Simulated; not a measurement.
Values are calculated unless marked as measured or tabulated.
Problem. Neutral moscovium, [Rn] 5f14 6d10 7s2 7p3. Level of theory: non-relativistic Kohn-Sham, exchange-only PBE, spin-polarised, spherical densities, point nucleus (a radial shooting solver on a logarithmic mesh with Libxc functionals). Every spin shell is full or empty, so the densities are truly spherical. Functionals are evaluated on that one density, not self-consistently. Rank these exchange functionals by their error against the exact value of the orbitals, and give that value: LDA, B88, PW91, OPTX, SOGGA, APBE, revTPSS, SCAN, r2SCAN, MS2, Tao-Mo, TASK, MVS.

Solution. Exact: -620.386 hartree. From best to worst, with 100 (|E| - |E exact|)/|E exact| (equal figures are ties): PW91 0.00, MVS -0.01, B88 +0.01, SCAN -0.08, APBE +0.14, r2SCAN -0.29, MS2 -0.72, Tao-Mo -0.85, revTPSS -0.90, SOGGA -1.59, TASK -1.61, OPTX +2.27, LDA -3.26.

Time and hardware: the calculation behind this took 0.54 s (wall time) on one thread (processor not recorded).
